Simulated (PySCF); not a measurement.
Ranking problems on computed properties.

All species are isolated and taken at one optimised geometry, non-relativistic unless stated; the electronic structure was computed with PySCF and density fitting.

The conformers computed, where there is a choice (atom-mapped SMILES and torsion angles):
- `[H]/[P:1]=[P:2]/[CH2:3][c:4]1[cH:5][cH:6][cH:7][cH:8][cH:9]1`: P1–P2–C3–C4 111°, P2–C3–C4–C5 -88°
- `[CH2:1]=[C:2]([CH3:3])[GeH:4]1[CH:5]=[CH:6][CH:7]=[CH:8]1`: C1–C2–Ge4–C5 1°
- `[CH:1]#[C:2][CH2:3][PH+:4]1[CH:5]=[CH:6][CH2:7][CH:8]=[CH:9]1`: C2–C3–P4–C5 -61°
- `[CH3:1][PH:2][CH2:3][C:4]([CH3:5])([CH3:6])[CH3:7]`: C1–P2–C3–C4 -177°, P2–C3–C4–C5 63°

The conformers of `CCN1CCC=N1`, `CC#CC1=C[CH2][GeH2][CH2]1` and `C=CN1CCCN1` aren't listed.

(1) Rank by HOMO–LUMO gap, highest first (wB97X-D/def2-SVPD at PBE0-D3(BJ)/def2-SVP geometries).
A. `c1ccc(cc1)C/P=P/[H]`
B. `CB(Cl)Cl`
C. `CC#CC1=C[CH2][GeH2][CH2]1`
D. `C=[C](C)[GeH]1[CH]=CC=[CH]1`
E. `CCN1CCC=N1`

(2) Rank by lowest triplet excitation (Tamm–Dancoff), highest first (TDA wB97X-D/def2-SVPD at PBE0-D3(BJ)/def2-SVP geometries).
A. `CB(Cl)Cl`
B. `CCN1CCC=N1`
C. `C=[C](C)[GeH]1[CH]=CC=[CH]1`
D. `[H]/P=P/CC1=CC=CC=C1`
E. `C=CN1CCCN1`

(3) Rank by HOMO energy, highest first (wB97X-D/def2-SVPD at PBE0-D3(BJ)/def2-SVP geometries).
A. `C=[C](C)[GeH]1[CH]=CC=[CH]1`
B. `C1CN(C=C)NC1`
C. `CCN1CCC=N1`
D. `ClB(Cl)C`
E. `[H]/P=P/CC1=CC=CC=C1`
F. `CC#CC1=C[CH2][GeH2][CH2]1`

(4) Give the two extremes of that set in hartree.

(5) Rank by vertical ionisation energy, highest first (ΔSCF wB97X-D/def2-SVPD at PBE0-D3(BJ)/def2-SVP geometries).
A. `CB(Cl)Cl`
B. `C=[C](C)[GeH]1[CH]=CC=[CH]1`
C. `C=CN1CCCN1`
D. `CCN1CCC=N1`
E. `[H]/P=P/Cc1ccccc1`

(6) Rank by smallest rotational constant, lowest first (PBE0-D3(BJ)/def2-SVP).
A. `CB(Cl)Cl`
B. `CPCC(C)(C)C`
C. `C#CC[PH+]1C=CCC=C1`
D. `C[As+](C)(C)C`
E. `C=[C](C)[GeH]1[CH]=CC=[CH]1`
F. `[H]/P=P/CC1=CC=CC=C1`

(7) Rank by static isotropic polarisability, lowest first (wB97X-D/def2-SVPD at PBE0-D3(BJ)/def2-SVP geometries).
A. `[CH]1=CC=[CH][GeH]1[C](=C)C`
B. `C=CN1CCCN1`
C. `CCN1CCC=N1`
D. `[H]/P=P/Cc1ccccc1`
E. `C1(C#CC)=C[CH2][GeH2][CH2]1`
F. `CB(Cl)Cl`

Answers

(1) B (11.42 eV), E (9.68 eV), C (9.42 eV), D (8.84 eV), A (7.72 eV).

(2) A (6.00 eV), E (3.96 eV), B (3.53 eV), C (2.81 eV), D (2.24 eV).

(3) B (-7.25 eV), C (-7.59 eV), F (-8.11 eV), A (-8.50 eV), E (-8.67 eV), D (-10.91 eV).

(4) `CB(Cl)Cl`: -0.401 Eh; `C=CN1CCCN1`: -0.267 Eh.

(5) A (11.55 eV), E (8.67 eV), B (8.53 eV), D (7.72 eV), C (7.36 eV).

(6) F (0.549 GHz), C (0.740 GHz), E (0.989 GHz), B (1.087 GHz), A (2.091 GHz), D (3.018 GHz).

(7) F (53.7 au), C (74.7 au), B (79.2 au), A (109.1 au), E (116.9 au), D (135.1 au).

The pairwise dispersion term of wB97X-D wasn't added to the energies; at a given geometry it leaves orbitals and properties as they are.

Wall times: PBE0-D3(BJ)/def2-SVP geometry optimisation (6 runs, 7 to 22 atoms), 6.7 s to 6.9 min each; TDDFT wB97X-D/def2-SVPD (6 runs, 7 to 18 atoms), 22 s to 8.5 min each. They ran on one thread of Arm Neoverse V1 or Arm Neoverse V2 (where recorded). The times give a sense of scale, and aren't a controlled comparison. Some hosts were shared, so the times are rough.
